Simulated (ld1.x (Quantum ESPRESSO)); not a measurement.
## Cm (Z = 96), PAW: configuration errors across variants

* Element: Cm
* Generator: ld1.x (Quantum ESPRESSO) 7.5
* Type: PAW
* Functional: PBE
* Relativity: scalar-relativistic
* Frozen core: [Xe] 4f14 5d10
* Valence charge: 18
* Reference configuration: 5f7 6s2 6p6 6d1 7s2 7p0
* Partial waves: 6s (bound): rcut 1.95, rcutus 2.25 bohr; 7s (bound): rcut 1.95, rcutus 2.25 bohr; 6p (bound): rcut 2.30, rcutus 3.10 bohr; 7p (bound, empty): rcut 2.30, rcutus 3.10 bohr; 6d (bound): rcut 3.20, rcutus 4.05 bohr; 6d channel at 1.25 Ry: rcut 3.20, rcutus 4.05 bohr; 5f (bound): rcut 0.80, rcutus 1.05 bohr; 5f channel at 0.45 Ry: rcut 0.80, rcutus 1.05 bohr
* Local potential: all-electron potential smoothed inside 1.70 bohr (lloc = -2)
* Core correction: a·sin(br)/r model core, default radius (ld1.x builds one for every PAW set, though the input has nlcc=.false.)
* Augmentation charge: PSQ, inside the norm-conserving radii

All-electron excitation energies from the reference (eV): (1) 5f7 6s2 6p6 6d1 7s1 7p0 7.141; (2) 5f7 6s2 6p6 6d1 7s0 7p0 19.973; (3) 5f7 6s2 6p6 6d0 7s0 7p0 38.710; (4) 5f7 6s2 6p6 6d2 7s1 7p0 2.576.

The overlap operator is not positive definite (basis up to 400 Ry) in “base”, “local potential all-electron potential smoothed inside 2.10 bohr (lloc = -2)”, “waves 6d (bound): rcut 3.20, rcutus 4.34 bohr; 6d channel at 1.25 Ry: rcut 3.20, rcutus 4.34 bohr”. Such files are unfit for use, however small their errors in these radial tests.

Tests that are not counted but printed errors over 1 eV. “base”: 5f6 6s2 6p6 6d2 7s2 7p0 (solver errors, printed error -2354 eV); 5f8 6s2 6p6 6d1 7s0 7p0 (solver errors, printed error -2380 eV).

3 further variants failed, have other tests or too few solved ones, and are left out.

Errors AE − PS in meV (a dash: test not solved or not reliable):

| change | (1) | (2) | (3) | (4) | bound ghosts |
| --- | --- | --- | --- | --- | --- |
| base | -3.2 | -6.6 | +15 | -0.9 | not determined (overlap not positive) |
| local potential all-electron potential smoothed inside 2.10 bohr (lloc = -2) | -4.5 | -10 | +8.7 | – | not determined (overlap not positive) |
| waves 6d (bound): rcut 3.20, rcutus 4.34 bohr; 6d channel at 1.25 Ry: rcut 3.20, rcutus 4.34 bohr | -3.0 | -5.7 | +15 | – | not determined (overlap not positive) |

(1) Give the same row for: waves 6p (bound): rcut 2.30, rcutus 3.92 bohr; 7p (bound): rcut 2.30, rcutus 3.92 bohr.

## Answers

(1) -3.3, -8.8, -23, -2.8; bound ghosts: none.

Time and hardware: 4 timed runs behind this needed 2.7 to 4.3 s of wall time each, on one thread (processor not recorded).
